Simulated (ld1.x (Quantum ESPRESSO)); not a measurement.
What one change does to a pseudopotential (radium (Ra), TM)

- Element: Ra (Z = 88)
- Generator: ld1.x (Quantum ESPRESSO) 7.5
- Type: norm-conserving Troullier–Martins (Kleinman–Bylander form)
- Functional: LDA (PZ)
- Relativity: scalar-relativistic
- Frozen core: [Xe] 4f14 5d10 6s2
- Valence charge: 8
- Reference configuration: 6p6 6d0 7s2 7p0
- Partial waves: 6p (bound): rc 2.50 bohr; 6d (bound, empty): rc 4.20 bohr; 7s (bound): rc 4.20 bohr
- Local potential: the s channel
- Core correction: none

Change: all radii scaled by about 1.22 (s 5.14, p 3.06, d 5.14 bohr).

Cutoffs: the cutoffs (Ry, on a coarse ladder) from which the occupation-weighted sum of valence levels, in a spherical-Bessel basis at the reference potential, stays within 10 and 1 mRy of its value at 400 Ry; they do not see the model core or the augmentation charge, which bear on the density cutoff. Errors are all-electron minus pseudo energies relative to the spin-unpolarised reference configuration.

**Question.** How do hardness, ghosts and transferability respond?

**Answer.** The potential gets softer (18 Ry and 35 Ry → 12 Ry and 15 Ry); of the 9 tests that both files solve, the error grows in 2 and shrinks in 5 by more than 15 % and 0.3 meV (median size 7.3 → 2.3 meV); neither file shows a bound ghost. A larger radius leaves more room for a smooth pseudo-wave, so fewer plane waves are needed.

| quantity | base | changed |
| --- | --- | --- |
| cutoff, loose | 18 Ry | 12 Ry |
| cutoff, tight | 35 Ry | 15 Ry |
| loose cutoff by channel (10 mRy a level) | p 15 Ry, s 6 Ry | p 6 Ry, s 6 Ry |
| bound ghosts | none | none |
| error for 6p6 6d0 7s1 7p0, meV [ΔE 5.65 eV] | +2.7 | +2.3 |
| error for 6p6 6d0 7s0 7p0, meV [ΔE 16.00 eV] | +7.3 | -43 |
| error for 6p6 6d0 7s1.5 7p0, meV [ΔE 2.26 eV] | +0.3 | +0.8 |
| error for 6p5 6d0 7s2 7p0, meV [ΔE 20.96 eV] | -78 | +35 |
| error for 6p6 6d1 7s0 7p0, meV [ΔE 7.32 eV] | -18 | -13 |
| error for 6p6 6d0 7s1 7p1, meV [ΔE 2.44 eV] | -210 | -194 |
| error for 6p6 6d1 7s1 7p0, meV [ΔE 2.01 eV] | -8.8 | +1.7 |
| error for 6p6 6d0 7s1 7p0 (spin-polarised), meV [ΔE 5.51 eV] | +4.9 | -2.2 |
| error for 6p6 6d0 7s1.5 7p0 (spin-polarised), meV [ΔE 2.23 eV] | +0.9 | +0.3 |

Timing: of two timed runs behind this, the shorter took 2.5 s of wall time and the longer 3.4 s, on one thread (processor not recorded).
